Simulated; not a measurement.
Pu XLVIII, configuration [Kr] 4d10 4f1 (the NIST ground configuration).

Method: scalar-relativistic Kohn-Sham, SCAN, spin-polarised, spherical densities, finite nucleus; open shells are filled with parallel spins first (spin-orbit coupling, left out, can overturn this in heavy ions); meta-GGA in the generalised Kohn-Sham scheme; Fermi nuclear charge, rms radius 5.8948 fm; computed with a radial shooting solver on a logarithmic mesh with Libxc functionals.

Energy parts (Ry):
total: -56215.2849
kinetic: 67140.6954
electron-nucleus: -135082.8081
Hartree: 12530.5182
exchange-correlation: -803.6902

Orbitals (lengths in bohr, moments of r in powers of bohr; r(max) is where P^2 peaks):
orbital  occ.  eigenvalue (Ry)    r(max)  <1/r>
1s down     1        -9149.047  0.007815  127.4
1s up       1        -9149.047  0.007815  127.4
2s up       1        -1857.220   0.04670  30.09
2s down     1        -1857.209   0.04670  30.09
2p up       3        -1559.817   0.04015  24.83
2p down     3        -1559.808   0.04015  24.83
3s up       1        -590.5844    0.1320  11.15
3s down     1        -590.4114    0.1319  11.16
3p up       3        -507.6988    0.1351  9.685
3p down     3        -507.5053    0.1351  9.689
3d up       5        -438.7452    0.1107  8.943
3d down     5        -438.5892    0.1106  8.947
4s up       1        -254.9107    0.2854  5.176
4s down     1        -254.6643    0.2854  5.172
4p up       3        -225.5197    0.3020  4.622
4p down     3        -225.2955    0.3020  4.619
4d up       5        -198.2036    0.2989  4.274
4d down     5        -197.9678    0.2990  4.270
4f up       1        -172.9369    0.2471  4.009

The highest occupied level is 4f up at -2352.9 eV. Summed over all electrons, <r^2> = 2.471 bohr^2, which gives a Langevin (diamagnetic) susceptibility term of -1.96 x 10^-6 cm^3/mol. For comparison, the ionisation energy in NIST's Atomic Spectra Database is 2390 eV (theoretical). In exact Kohn-Sham theory the highest level is minus the ionisation energy; the functional's error, spin-orbit coupling or QED terms that a run lacks, the filling of open shells and the uncertainty of a tabulated value can all part the two. The spin density at the nucleus is -28.15 e/bohr^3 (1s -0.01, 2s -9.58, 3s -85.75, 4s 67.20). Spin moment in Bohr magnetons: 1.

Empty levels of this run are not shown, since the potential may be unsettled where no density lies.

The run behind this took 0.19 s of wall time on one thread (processor not recorded).
